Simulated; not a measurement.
Results of a calculation; reference values are marked as such.
Ni4+, configuration [Ar] 3d6.

Code: a radial shooting solver on a logarithmic mesh with Libxc functionals. Model: Dirac Kohn-Sham, LDA (Slater exchange, Perdew-Wang correlation), spin-unpolarised, spherical densities, finite nucleus; open shells fill j = l - 1/2 first; Fermi nuclear charge, rms radius 3.7757 fm.

Energy parts (hartree):
| part | energy |
|---|---|
| total | -1513.59612 |
| kinetic | 1537.63334 |
| electron-nucleus | -3583.88471 |
| Hartree | 591.53421 |
| exchange-correlation | -58.87896 |

Orbitals (lengths in bohr, moments of r in powers of bohr; r(90%) holds 90 % of the orbital's charge):
1s1/2: occ. 2; eigenvalue (hartree) -303.4458; <1/r> 28.05; r(90%) 0.0968; <r^2> 0.003947
2s1/2: occ. 2; eigenvalue (hartree) -38.38264; <1/r> 6.085; r(90%) 0.380; <r^2> 0.07103
2p1/2: occ. 2; eigenvalue (hartree) -33.82422; <1/r> 6.044; r(90%) 0.350; <r^2> 0.05597
2p3/2: occ. 4; eigenvalue (hartree) -33.18349; <1/r> 5.919; r(90%) 0.354; <r^2> 0.05754
3s1/2: occ. 2; eigenvalue (hartree) -6.33758; <1/r> 1.953; r(90%) 1.09; <r^2> 0.6135
3p1/2: occ. 2; eigenvalue (hartree) -4.93624; <1/r> 1.836; r(90%) 1.15; <r^2> 0.6638
3p3/2: occ. 4; eigenvalue (hartree) -4.85059; <1/r> 1.807; r(90%) 1.17; <r^2> 0.6796
3d3/2: occ. 4; eigenvalue (hartree) -2.53249; <1/r> 1.529; r(90%) 1.39; <r^2> 0.8724
3d5/2: occ. 2; eigenvalue (hartree) -2.52147; <1/r> 1.523; r(90%) 1.40; <r^2> 0.8792
4s1/2: occ. 0; eigenvalue (hartree) -1.71464; <1/r> 0.6897; r(90%) 2.81; <r^2> 4.248
4p1/2: occ. 0; eigenvalue (hartree) -1.37769; <1/r> 0.6158; r(90%) 3.15; <r^2> 5.288
4p3/2: occ. 0; eigenvalue (hartree) -1.36575; <1/r> 0.6102; r(90%) 3.17; <r^2> 5.373
4d3/2: occ. 0; eigenvalue (hartree) -0.88031; <1/r> 0.4770; r(90%) 4.16; <r^2> 9.051
4d5/2: occ. 0; eigenvalue (hartree) -0.87887; <1/r> 0.4762; r(90%) 4.17; <r^2> 9.083
4f5/2: occ. 0; eigenvalue (hartree) -0.55272; <1/r> 0.3008; r(90%) 5.68; <r^2> 16.59
4f7/2: occ. 0; eigenvalue (hartree) -0.55269; <1/r> 0.3008; r(90%) 5.68; <r^2> 16.59

The highest occupied level is 3d5/2 at -68.613 eV. For comparison, the ionisation energy in NIST's Atomic Spectra Database is 76.1 eV (semi-empirical). In exact Kohn-Sham theory the highest level is minus the ionisation energy, but local and semilocal functionals leave it too shallow, through self-interaction and a potential that decays too fast; potentials with the right tail come closer.

Beside tabulated values, note that spin-unpolarised runs miss the spin-polarisation part of the exchange energy of open shells.

Run time: the run behind this needed 0.09 s on one thread (processor not recorded).
